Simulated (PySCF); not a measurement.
Molfile (atoms numbered from 1):
```
C4H13GeNOSi
     RDKit          3D

 21 21  0  0  0  0  0  0  0  0999 V2000
    3.5285    1.0366    0.2804 Si  0  0  0  0  0  4  0  0  0  0  0  0
    3.3006   -0.2415   -0.7478 O   0  0  0  0  0  0  0  0  0  0  0  0
    1.7939   -1.0524   -1.2823 Ge  0  0  0  0  0  4  0  0  0  0  0  0
    0.3478   -0.4286   -0.3906 N   0  0  0  0  0  0  0  0  0  0  0  0
   -0.0854   -0.8494    0.9246 C   0  0  0  0  0  0  0  0  0  0  0  0
   -1.5978   -0.5809    0.9094 C   0  0  0  0  0  0  0  0  0  0  0  0
   -1.7847    0.5292   -0.1482 C   0  0  0  0  0  0  0  0  0  0  0  0
   -0.3710    0.7909   -0.6948 C   0  0  0  0  0  0  0  0  0  0  0  0
    2.8530    2.2761   -0.2232 H   0  0  0  0  0  0  0  0  0  0  0  0
    2.9862    0.7486    1.6476 H   0  0  0  0  0  0  0  0  0  0  0  0
    4.9926    1.2992    0.3900 H   0  0  0  0  0  0  0  0  0  0  0  0
    1.6232   -0.7143   -2.7691 H   0  0  0  0  0  0  0  0  0  0  0  0
    1.9736   -2.5386   -0.9513 H   0  0  0  0  0  0  0  0  0  0  0  0
    0.1674   -1.9046    1.1133 H   0  0  0  0  0  0  0  0  0  0  0  0
    0.3971   -0.2497    1.7248 H   0  0  0  0  0  0  0  0  0  0  0  0
   -2.1397   -1.4897    0.6095 H   0  0  0  0  0  0  0  0  0  0  0  0
   -1.9698   -0.2911    1.9029 H   0  0  0  0  0  0  0  0  0  0  0  0
   -2.4474    0.1833   -0.9547 H   0  0  0  0  0  0  0  0  0  0  0  0
   -2.2310    1.4432    0.2699 H   0  0  0  0  0  0  0  0  0  0  0  0
   -0.3554    1.0058   -1.7750 H   0  0  0  0  0  0  0  0  0  0  0  0
    0.0755    1.6682   -0.1814 H   0  0  0  0  0  0  0  0  0  0  0  0
  1  2  1  0
  2  3  1  0
  3  4  1  0
  4  5  1  0
  5  6  1  0
  6  7  1  0
  7  8  1  0
  8  4  1  0
  1  9  1  0
  1 10  1  0
  1 11  1  0
  3 12  1  0
  3 13  1  0
  5 14  1  0
  5 15  1  0
  6 16  1  0
  6 17  1  0
  7 18  1  0
  7 19  1  0
  8 20  1  0
  8 21  1  0
M  END
```

Geometry: PBE0-D3(BJ)/def2-SVP; GIAO absolute shieldings from PySCF 2.14, gas phase, non-relativistic, averaged over equivalent atoms.

At PBE0/pcSseg-1 (232 basis functions, 2 min wall time on 1 thread of an Arm Neoverse N1, shared host):
```json
{"atoms": "Si1", "σ (ppm)": "389.0"}
{"atoms": "O2", "σ (ppm)": "294.0"}
{"atoms": "Ge3", "σ (ppm)": "1353.3"}
{"atoms": "N4", "σ (ppm)": "189.0"}
{"atoms": "C5/C8", "σ (ppm)": "132.0"}
{"atoms": "C6/C7", "σ (ppm)": "157.7"}
{"atoms": "H12/H13", "σ (ppm)": "26.12"}
{"atoms": "H9/H10/H11", "σ (ppm)": "26.28"}
{"atoms": "H14/H15/H20/H21", "σ (ppm)": "28.17"}
{"atoms": "H16/H17/H18/H19", "σ (ppm)": "29.65"}
```

Problem. Estimate the result of repeating the calculation with PBE/pcSseg-1.

Solution. 
```
          atoms  σ at PBE/pcSseg-1  change
            Si1              372.9   -16.1
             O2              275.9   -18.1
            Ge3             1291.3   -62.0
             N4              171.7   -17.3
          C5/C8              125.3    -6.7
          C6/C7              152.3    -5.4
        H12/H13              25.80   -0.32
     H9/H10/H11              25.99   -0.29
H14/H15/H20/H21              27.93   -0.24
H16/H17/H18/H19              29.53   -0.12
```

The largest change is at Ge3 (germanium bonded to N, O, 2 H). Cost: 232 basis functions, 110 s wall time on 1 thread of an Arm Neoverse N1, shared host.

Relativistic effects, spin–orbit coupling among them, are left out; they matter for Ge and for the light atoms bonded to it.
